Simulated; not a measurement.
All-electron atom: Os in [Xe] 4f14 5d6 6s2. All-electron calculation, scalar-relativistic Kohn-Sham, r2SCAN, spin-polarised, spherical densities, finite nucleus; open shells are filled with parallel spins first (spin-orbit coupling, left out, can overturn this in heavy ions); meta-GGA in the generalised Kohn-Sham scheme; Fermi nuclear charge, rms radius 5.4126 fm. Program: a radial shooting solver on a logarithmic mesh with Libxc functionals.

X-ray form factor f0, the Fourier transform of the density (f0(0) = 76):

sin(theta)/lambda (1/angstrom)  f0 (electrons)
0.05                                    74.833
0.1                                     71.867
0.15                                    68.107
0.2                                     64.230
0.25                                    60.494
0.3                                     56.963
0.4                                     50.561
0.5                                     45.033
0.6                                     40.293
0.8                                     32.610
1                                       26.706
1.25                                    21.399
1.5                                     17.979
2                                       14.175

The run behind this took 0.29 s of wall time on one thread (processor not recorded).
